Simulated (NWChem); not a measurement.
```csv
,SMILES,formula,geometry optimised at
A,[CH3][Cd][I],CH3CdI,PBE0/def2-SVP
B,[NH2][Mg][SiH3],MgSiNH5,PBE0/def2-SVP
C,N[Se]I,NH2SeI,PBE0/def2-SVP
D,[CH3][Al]([F])[I],CH3AlFI,PBE0/def2-SVP
```

Q: Rank by dipole moment, lowest first, as NWChem gives it at PW91/def2-SVP; def2 core potentials past Kr. Flexible species stand in one conformer each, which need not be the lowest.

A: B (1.61 D), D (2.05 D), C (2.37 D), A (2.66 D)
